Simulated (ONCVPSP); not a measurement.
**protactinium (Pa): excitation energies, all-electron against ONCV**

| Property | Result |
| --- | --- |
| Element | protactinium |
| Generator | ONCVPSP 4.0.1 |
| Type | optimised norm-conserving Vanderbilt (ONCV) |
| Functional | PBE |
| Relativity | scalar-relativistic |
| Frozen core | [Xe] 4f14 5d10 |
| Valence charge | 13 |
| Reference configuration | 5f1.5 6s2 6p6 6d1.5 7s2 |
| Partial waves | 6s+7s: rc 2.45 bohr, ncon 5, nbas 8, qcut 4.3 1/bohr, 3 projectors, debl 0.7 Ha; 6p: rc 3.20 bohr, ncon 3, nbas 6, qcut 4.4 1/bohr, 3 projectors, debl 0.6 Ha; 6d: rc 3.85 bohr, ncon 3, nbas 7, qcut 3.8 1/bohr, 1 projector; 5f: rc 2.00 bohr, ncon 3, nbas 8, qcut 9.6 1/bohr, 2 projectors, debl 1.6 Ha |
| Local potential | polynomial inside 1.75 bohr (lpopt 5, dvloc0 1 Ha) |
| Core correction | none |

In the p channel the program set the typed energies aside and used -0.859, 0.250, 0.850 Ha.

Energies are relative to the spin-unpolarised reference configuration 5f1.5 6s2 6p6 6d1.5 7s2; without spin polarisation the order of configurations can differ from experiment.

| valence configuration | charge | ΔE all-electron (eV) | error AE − PS (meV) |
| --- | --- | --- | --- |
| 5f2 6s2 6p6 6d1 7s2 | 0 | -0.254 | -12 |
| 5f2 6s2 6p6 6d1 7s1 | +1 | 6.335 | -8.6 |
| 5f2 6s2 6p6 6d1 7s0 | +2 | 18.160 | -5.9 |
| 5f2 6s2 6p6 6d0 7s2 7p1 | 0 | 1.346 | -31 |

Levels in the configuration 5f2 6s2 6p6 6d1 7s2:

```csv
level,all-electron (eV),pseudo (eV)
5f,-2.349,-2.404
6s,-45.674,-45.633
6p,-22.399,-22.343
6d,-2.366,-2.378
7s,-4.162,-4.155
```

Time and hardware: the ONCVPSP run behind this took 7.6 s (wall time) on one thread (processor not recorded).
